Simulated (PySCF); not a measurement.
Isomers of C9H25N3Si, from PBE0-D3(BJ)/def2-SVP geometry optimisation, gas phase (PySCF 2.14.0). One conformer each, no zero-point energy, no frequencies.

**Question.** Which is lower in electronic energy at this level?
A. `CCN(C)[SiH](N(CC)C)N(CC)C` (SiH(NMeEt)3): A = 610.4, B = 590.0, C = 381.5 MHz, dipole 0.65 D
B. SiH(NHiPr)3 (`[H][Si](NC(C)C)(NC(C)C)NC(C)C`): A = 608.9, B = 601.6, C = 340.3 MHz, dipole 0.45 D

**Answer.** B. That is `[H][Si](NC(C)C)(NC(C)C)NC(C)C` (SiH(NHiPr)3), 20.8 kcal/mol below the other.

```
                       SMILES  mapped SMILES      E (Eh)  relative (kcal/mol)  relative (kJ/mol)  dipole (D)
[H][Si](NC(C)C)(NC(C)C)NC(C)C              –  -810.66405                  0.0                0.0        0.45
[H][Si](N(C)CC)(N(C)CC)N(C)CC              –  -810.63083                 20.8               87.2        0.65
```

Of two timed runs behind this (PBE0-D3(BJ)/def2-SVP geometry optimisation; inputs of 38 atoms), the shorter took 7 min of wall time and the longer 8 min, on 2 threads of AMD EPYC 9R45 or Intel Xeon Platinum 8375C. The hosts were shared with other jobs, which can slow a run.
